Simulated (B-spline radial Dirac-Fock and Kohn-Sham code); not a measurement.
The computed values come from a radial B-spline solver: relaxed Dirac-Fock hole states (ΔSCF) with Breit and QED corrections and a finite nucleus. Free atoms and ions in their tabulated ground configurations, energies from the vacuum level.

Q: Order these levels by binding energy, lowest first.
A. In⁶⁺ 3p3/2
B. La⁷⁺ 3d5/2
C. Th⁵⁺ 4p1/2
D. Tb⁺ 3p3/2
E. Sb⁵⁺ 3s
F. Pm 3d5/2

A: A (773.5 eV), B (937.8 eV), E (1016.7 eV), F (1033.1 eV), C (1236.5 eV), D (1622.0 eV).
